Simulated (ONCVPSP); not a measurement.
# Transferability test, ONCV potential for Am

ONCVPSP 4.0.1 input, shortened (lines: element, Z, core and valence counts, functional; n l f; lmax; l rc ep ncon nbas qcut; lloc lpopt rc5 dvloc0; l nproj debl; icmod fcfact rcfact), LDA (Perdew-Wang 92), scalar-relativistic:

```
  Am 95.00   13    4  -001012      upf
    1    0    2.00
    2    0    2.00
    2    1    6.00
    3    0    2.00
    3    1    6.00
    3    2   10.00
    4    0    2.00
    4    1    6.00
    4    2   10.00
    4    3   14.00
    5    0    2.00
    5    1    6.00
    5    2   10.00
    5    3    7.00
    6    0    2.00
    6    1    6.00
    7    0    2.00
    3
    0    2.15    0.00    4    7    5.00
    1    2.80    0.00    4    7    5.60
    2    2.50    0.21    3    6    4.10
    3    1.05    0.00    3    6   11.20
    4    5    0.95    0.00
    0    2    2.70
    1    1    3.80
    2    2    0.70
    3    1    2.20
    3    4.50    1.10
```

In the d channel the program set the typed energies aside and used 0.050, 0.750 Ha.

Energies are relative to the spin-unpolarised reference configuration 5f7 6s2 6p6 7s2; without spin polarisation the order of configurations can differ from experiment. Not all tests gave a result: 1 of 4 tests not solved or not reliable.

```json
{"valence configuration": "5f7 6s2 6p6 7s1", "charge": "+1", "ΔE all-electron (eV)": "6.641", "error AE − PS (meV)": "-4.8"}
{"valence configuration": "5f7 6s2 6p6 7s0", "charge": "+2", "ΔE all-electron (eV)": "18.774", "error AE − PS (meV)": "-13"}
{"valence configuration": "5f7 6s1 6p6 7s2", "charge": "+1", "ΔE all-electron (eV)": "56.316", "error AE − PS (meV)": "-61"}
```

Levels in the configuration 5f7 6s2 6p6 7s0:

```tsv
level	all-electron (eV)	pseudo (eV)
5f	-16.296	-16.305
6s	-64.832	-64.821
6p	-36.732	-36.718
```

Note: ghosts flagged at negative energy: s at -412.2 eV, p at -220.2 eV, d at -21.2 eV; GHOST(+) flagged for s at 134.5 eV. A true bound ghost makes a file unfit for plane-wave use.

Time and hardware: the ONCVPSP run behind this needed 7.7 s on one thread (processor not recorded).
